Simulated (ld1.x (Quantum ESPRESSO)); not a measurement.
Pseudopotential generation for Zn (Z = 30): RRKJ, PBE, scalar-relativistic.

```json
{
  "Element": "zinc",
  "Generator": "ld1.x (Quantum ESPRESSO) 7.5",
  "Type": "norm-conserving RRKJ (Kleinman–Bylander form)",
  "Functional": "PBE",
  "Relativity": "scalar-relativistic",
  "Frozen core": "[Ne]",
  "Valence charge": "20",
  "Reference configuration": "3s2 3p6 3d10 4s2 4p0",
  "Partial waves": "3s (bound): rc 0.65 bohr; 3p (bound): rc 0.85 bohr; 3d (bound): rc 1.05 bohr",
  "Local potential": "all-electron potential smoothed inside 1.05 bohr (lloc = -2)",
  "Core correction": "none"
}
```

Occupied shells without a wave of their own: 4s. They enter only through the test configuration that unscreens the potential.

Question: Does this generation succeed?

Answer: No. ld1.x (Quantum ESPRESSO) 7.5 stopped with "compute_phi: phi has nodes before r_c": the RRKJ expansion in Bessel functions gave a pseudo-wave with a node inside its radius. Before that it printed "This function has    1 nodes for 0 < r <    0.653".

Time and hardware: the run behind this lasted 0.1 s of wall time on one thread (processor not recorded).
